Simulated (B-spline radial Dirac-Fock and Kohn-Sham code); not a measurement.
## Scattering functions of Ra⁸¹⁺

System: Ra⁸¹⁺ in the configuration [He] 2s2 2p3.

The computed values come from a radial B-spline solver: Dirac-Fock orbitals of the configuration average with a finite nucleus. f₀ is the Fourier transform of the spherical electron density, S the Waller-Hartree incoherent function, and s = sin θ/λ. The electron scattering factor follows from the Mott-Bethe formula f_e = 0.023934 Å⁻¹·(Z − f₀)/s².

```csv
s (Å⁻¹),f₀,S,f_e (Å)
0,7.000,0.000,–
0.05,7.000,0.000,775.465
0.1,6.999,0.002,193.869
0.15,6.997,0.004,86.166
0.2,6.994,0.008,48.470
0.25,6.991,0.012,31.022
0.3,6.987,0.018,21.544
0.35,6.982,0.024,15.829
0.4,6.977,0.031,12.120
0.45,6.971,0.040,9.577
0.5,6.964,0.049,7.758
0.6,6.948,0.070,5.389
0.7,6.930,0.096,3.960
0.8,6.909,0.124,3.033
0.9,6.885,0.157,2.397
1,6.858,0.193,1.942
1.1,6.829,0.232,1.606
1.2,6.797,0.275,1.350
1.4,6.726,0.370,0.992
1.6,6.645,0.478,0.761
1.8,6.555,0.596,0.602
2,6.457,0.724,0.488
2.5,6.179,1.080,0.313
3,5.864,1.472,0.218
3.5,5.523,1.881,0.161
4,5.168,2.292,0.124
5,4.453,3.068,0.080
6,3.787,3.732,0.056
```

f₀ starts at the number of electrons, 7. The sum of ⟨r²⟩ over the electrons is 0.01957 bohr². For an ion f_e diverges as s goes to zero, because of the net charge.
